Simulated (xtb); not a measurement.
The xtb input:
```
$ xtb mol.xyz --gfn 2 --chrg 1 --etemp 5000 --json

# file mol.xyz
4

C     -0.00000000    -0.00000000    -0.60033760
N      0.00000000     0.00000000     0.53266898
H     -0.00000000    -0.00000000    -1.67489223
H      0.00000000     0.00000000     1.54823496
```

### Question
Give the total energy (a free energy at this electronic temperature) at the level GFN2-xTB (xtb 6.7.1).

### Answer
-5.5244 Eh

### Question
What partial charges in atom order does GFN2-xTB give?

### Answer
C1 0.18, N2 0.15, H3 0.30, H4 0.38
